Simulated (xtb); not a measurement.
Intended: C2H4NO, charge -1, singlet, at a GFN2-xTB geometry (a state made from the parent by changing its charge), atoms displaced at random by about 0.06 Å a coordinate, GFN2-xTB run with xtb.

The xtb input:
```
$ xtb mol.xyz --gfn 2 --chrg -1 --uhf 0 --opt --alpb dmmf --json

# file mol.xyz
8

C     -1.44940108    -0.14857370    -0.12555235
N     -0.11807296    -0.39961318    -0.77320990
C      0.79329217     0.09036172    -0.28873243
O      1.05321510     0.58761232     0.81234000
H     -2.15017400     0.33142453    -0.61298676
H     -1.91994562    -1.10262049     0.16294895
H     -1.24861328     0.26950661     1.08426239
H      1.78921496    -0.16711140    -0.88868296
```

What the program printed (banner, timings and long lists left out):

```
   ID    Z sym.   atoms
    1    6 C      1, 3
    2    7 N      2
    3    8 O      4
    4    1 H      5-8

           -------------------------------------------------
          |                Calculation Setup                |
           -------------------------------------------------

########################################################################
[ERROR] Program stopped due to fatal error
-2- Could not setup defaults
-1- solv_model_loadInternalParam: solvent: 'dmmf' is not parametrized
########################################################################
```

Find the mistake and give the fix.

The solvent name is misspelt. The program stops before any SCF cycle: `-1- solv_model_loadInternalParam: solvent: 'dmmf' is not parametrized`. Mend: a solvent from the ALPB list, or none as in the mended run.
```diff
-$ xtb mol.xyz --gfn 2 --chrg -1 --uhf 0 --opt --alpb dmmf --json
+$ xtb mol.xyz --gfn 2 --chrg -1 --uhf 0 --opt --json
```
The mended run converges to -13.49632 Eh.
